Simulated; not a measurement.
Species: the antimony ion Sb2+. Configuration: [Kr] 4d10 5s2 5p1.

Calculated with a radial shooting solver on a logarithmic mesh with Libxc functionals: Dirac Kohn-Sham, PBE, spin-unpolarised, spherical densities, point nucleus; open shells are shared between the two j in proportion to 2j + 1; speed of light set to 171.295 atomic units (1.25 times the physical value, a model run).

Energy parts (Ry):
total: -12838.70249
kinetic: 13272.15434
electron-nucleus: -30852.59696
Hartree: 5078.19062
exchange-correlation: -336.45049

Orbitals (lengths in bohr, moments of r in powers of bohr; <r^-3> diverges for s and p1/2; r(90%) holds 90 % of the orbital's charge):
| orbital | occ. | eigenvalue (Ry) | r(90%) | <r> | <r^-3> | small-component weight |
|---|---|---|---|---|---|---|
| 1s1/2 | 2 | -2196.401 | 0.0518 | 0.02894 | - | 2.22e-02 |
| 2s1/2 | 2 | -332.3915 | 0.192 | 0.1246 | - | 4.69e-03 |
| 2p1/2 | 2 | -311.2255 | 0.172 | 0.1056 | - | 4.70e-03 |
| 2p3/2 | 4 | -299.7525 | 0.177 | 0.1091 | 4496 | 4.56e-03 |
| 3s1/2 | 2 | -66.18843 | 0.493 | 0.3353 | - | 1.37e-03 |
| 3p1/2 | 2 | -57.48693 | 0.490 | 0.3259 | - | 1.33e-03 |
| 3p3/2 | 4 | -55.37584 | 0.500 | 0.3330 | 839.0 | 1.29e-03 |
| 3d3/2 | 4 | -39.72331 | 0.479 | 0.3041 | 133.4 | 1.22e-03 |
| 3d5/2 | 6 | -39.26872 | 0.482 | 0.3064 | 127.4 | 1.21e-03 |
| 4s1/2 | 2 | -11.97654 | 1.16 | 0.8018 | - | 3.75e-04 |
| 4p1/2 | 2 | -9.03307 | 1.24 | 0.8442 | - | 3.36e-04 |
| 4p3/2 | 4 | -8.64327 | 1.27 | 0.8625 | 155.1 | 3.24e-04 |
| 4d3/2 | 4 | -3.88885 | 1.57 | 1.017 | 17.71 | 2.34e-04 |
| 4d5/2 | 6 | -3.82976 | 1.58 | 1.025 | 16.80 | 2.31e-04 |
| 5s1/2 | 2 | -2.12681 | 3.07 | 2.117 | - | 6.19e-05 |
| 5p1/2 | 0.333333 | -1.50184 | 3.62 | 2.471 | - | 4.52e-05 |
| 5p3/2 | 0.666667 | -1.46203 | 3.69 | 2.523 | 15.87 | 4.35e-05 |

The highest occupied level is 5p3/2 at -19.892 eV. The density falls to 0.001 e/bohr^3 at r = 3.90 bohr.

The calculation behind this took 0.14 s on one thread (processor not recorded).
